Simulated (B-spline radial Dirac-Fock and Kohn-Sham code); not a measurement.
## Form factor and incoherent scattering function of Bk⁶²⁺

System: berkelium as Bk⁶²⁺, configuration 1s2 2s2 2p6 3s2 3p6 3d10 4s2 4p5.

The run's input, task.json:

```json
{"items": [{
  "Z": 97,
  "q": 62,
  "cfg": [[1, 0, 2], [2, 0, 2], [2, 1, 6], [3, 0, 2], [3, 1, 6], [3, 2, 10], [4, 0, 2], [4, 1, 5]],
  "A": 247,
  "rrms": 5.8153,
  "do": ["scatter"],
  "s": [0.0, 0.08, 0.1, 0.12, 0.14, 0.17, 0.2, 0.25, 0.3, 0.36, 0.43, 0.52, 0.63, 0.76, 0.92, 1.11, 1.34, 1.62, 1.95, 2.36, 2.84, 3.43, 4.14],
  "pz": [0, 0.1, 0.14, 0.2, 0.29, 0.42, 0.6, 0.86, 1.2, 1.8, 2.5, 3.6, 5.1, 7.4, 11.0, 15.0, 22.0, 31.0, 44.0, 63.0, 90.0],
  "hv_scatter": [5000, 8047.8, 10000, 30000, 100000, 200000, 500000, 1000000]
}]}
```

Launch: `python xray_run.py task.json out`

These are calculated numbers from an atomic code on a B-spline grid; the model is Dirac-Fock densities. f₀ is the Fourier transform of the spherical electron density, S the Waller-Hartree incoherent function, and s = sin θ/λ.

```
s (Å⁻¹)      f₀       S
      0  35.000   0.000
   0.08  34.953   0.047
    0.1  34.927   0.074
   0.12  34.895   0.106
   0.14  34.858   0.144
   0.17  34.790   0.212
    0.2  34.710   0.292
   0.25  34.549   0.453
    0.3  34.355   0.646
   0.36  34.078   0.917
   0.43  33.698   1.283
   0.52  33.126   1.824
   0.63  32.313   2.569
   0.76  31.216   3.536
   0.92  29.715   4.797
   1.11  27.800   6.321
   1.34  25.431   8.118
   1.62  22.663  10.165
   1.95  19.762  12.339
   2.36  16.796  14.663
   2.84  14.068  16.915
   3.43  11.429  19.232
   4.14   8.955  21.632
```

f₀ starts at the number of electrons, 35, and has fallen to half at s ≈ 2.26 Å⁻¹. The sum of ⟨r²⟩ over the electrons is 0.9899 bohr².
